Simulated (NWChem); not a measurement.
# C2H9BO; SMILES of its parts BC.CO

```xyz
13

B      0.7325    -0.7936    -0.3346
H      0.8225    -0.5576    -1.5316
H      1.7906    -1.1181     0.1878
C     -0.5422    -1.6534     0.1200
H     -0.6728    -1.7220     1.2160
H     -0.3879    -2.6897    -0.2270
H     -1.5040    -1.3291    -0.3147
C     -0.5228     1.5535    -0.1713
O      0.5609     0.7541     0.2898
H     -1.4927     1.1112     0.0999
H     -0.4346     1.5891    -1.2632
H     -0.4308     2.5678     0.2421
H      0.5506     0.6834     1.2533
```
Atoms are numbered in this order, from 1.

Program: NWChem. All runs use the structure optimised with PBE0/def2-SVP. Hybrids' shares of exact exchange are those that their runs print; pure functionals count as 0. The functionals differ in more than this share.

| row | share of exact exchange | orbital gap (eV) |
|---|---|---|
| PBE/def2-SVP | 0.00 | 5.87 |
| HCTH/407/def2-SVP | 0.00 | 5.90 |
| B3LYP/def2-SVP | 0.20 | withheld |
| PW6B95/def2-SVP | 0.28 | 8.34 |
| BHandHLYP/def2-SVP | 0.50 | 10.44 |

Problem. Fit a straight line of the last column on the one before it, predict the withheld value, and compare with the run.

Solution. 
1. Means of the 4 shown rows: x = 0.195, y = 7.637. Slope Σ(x − x̄)(y − ȳ)/Σ(x − x̄)² = 1.598/0.1763 = 9.064; intercept 5.870.
2. The shown rows scatter about the line by 0.042 (root mean square); the largest residual is -0.07, at PW6B95/def2-SVP.
3. At x = 0.20 (B3LYP/def2-SVP; inside the shown range) the line gives 7.68.
4. The run gives 7.70, +0.02 from the line, 0.5 times the scatter.
